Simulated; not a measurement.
All-electron atom: Db9+ in [Rn] 5f10. All-electron calculation, Dirac Kohn-Sham, BLYP, spin-unpolarised, spherical densities, finite nucleus; open shells fill j = l - 1/2 first; Fermi nuclear charge, rms radius 5.96 fm (estimated from 0.836 A^(1/3) + 0.57 fm). Program: a radial shooting solver on a logarithmic mesh with Libxc functionals.

Unscreened Slater integrals over Kohn-Sham orbitals (eV). Large and small components are both included. Empty in this configuration: 6d3/2.

integral,value
"F0(6p3/2,6p3/2)",18.855
"F2(6p3/2,6p3/2)",10.436
"F0(6p3/2,5f7/2)",21.858
"F2(6p3/2,5f7/2)",9.0809
"G2(6p3/2,5f7/2)",4.3828
"G4(6p3/2,5f7/2)",3.5395
"F0(6p3/2,5f5/2)",21.952
"F2(6p3/2,5f5/2)",8.9689
"G2(6p3/2,5f5/2)",4.1639
"G4(6p3/2,5f5/2)",3.3918
"F0(6p3/2,6p1/2)",20.090
"G2(6p3/2,6p1/2)",9.9366
"F0(6p3/2,6d3/2)",17.239
"F2(6p3/2,6d3/2)",9.2431
"G1(6p3/2,6d3/2)",11.272
"G3(6p3/2,6d3/2)",7.2082
"F0(5f7/2,5f7/2)",29.668
"F2(5f7/2,5f7/2)",15.191
"F4(5f7/2,5f7/2)",10.131
"F6(5f7/2,5f7/2)",7.5260
"F0(5f7/2,5f5/2)",29.957
"F2(5f7/2,5f5/2)",15.327
"F4(5f7/2,5f5/2)",10.221
"G2(5f7/2,5f5/2)",15.291
"G4(5f7/2,5f5/2)",10.201
"G6(5f7/2,5f5/2)",7.5788
"F0(5f7/2,6p1/2)",24.378
"G4(5f7/2,6p1/2)",5.4164
"F0(5f7/2,6d3/2)",19.244
"F2(5f7/2,6d3/2)",6.9417
"G3(5f7/2,6d3/2)",2.5086
"G5(5f7/2,6d3/2)",2.0285
"F0(5f5/2,5f5/2)",30.255
"F2(5f5/2,5f5/2)",15.479
"F4(5f5/2,5f5/2)",10.325
"F0(5f5/2,6p1/2)",24.512
"G2(5f5/2,6p1/2)",6.8398
"F0(5f5/2,6d3/2)",19.308
"F2(5f5/2,6d3/2)",6.8320
"G1(5f5/2,6d3/2)",2.6355
"G3(5f5/2,6d3/2)",2.3924
"F0(6p1/2,6p1/2)",21.790
"F0(6p1/2,6d3/2)",18.067
"G1(6p1/2,6d3/2)",8.9149
"F0(6d3/2,6d3/2)",16.064
"F2(6d3/2,6d3/2)",8.8393

Time and hardware: the run behind this needed 0.21 s of wall time on one thread (processor not recorded).
